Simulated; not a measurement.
Results of a calculation; reference values are marked as such.
Og, configuration [Rn] 5f14 6d10 7s2 7p6 (a chosen configuration; the ground configuration is not known). Level of theory: Dirac Kohn-Sham, exchange-only B88, spin-unpolarised, spherical densities, finite nucleus; Fermi nuclear charge, rms radius 6.14 fm (estimated from 0.836 A^(1/3) + 0.57 fm) (a radial shooting solver on a logarithmic mesh with Libxc functionals).

Radial electron density D(r) = 4 pi r^2 rho(r):

r (bohr),D(r) (e/bohr)
0.001114,116.2
0.001533,148.5
0.002112,181.9
0.002908,211.3
0.004005,229.2
0.005515,229.1
0.007595,211.4
0.01046,190.4
0.0144,190.0
0.01984,218.4
0.02732,241.5
0.03762,221.4
0.05181,203.7
0.07078,238.9
0.09747,233.0
0.1342,178.5
0.1848,196.9
0.2546,150.8
0.3506,86.58
0.4828,85.21
0.6648,54.89
0.9156,30.47
1.261,17.62
1.736,8.828
2.391,4.025
3.293,1.604
4.535,0.4547
6.245,0.07239
8.6,0.005145

D(r) has 5 maxima, at r = 0.00470, 0.0278, 0.0817, 0.194, 0.442 bohr, and minima at 0.0124, 0.0490, 0.141, 0.377 bohr, inside which lie 2.36, 10.38, 30.20, 63.89 electrons.

Time and hardware: the run behind this took 0.17 s of wall time on one thread (processor not recorded).
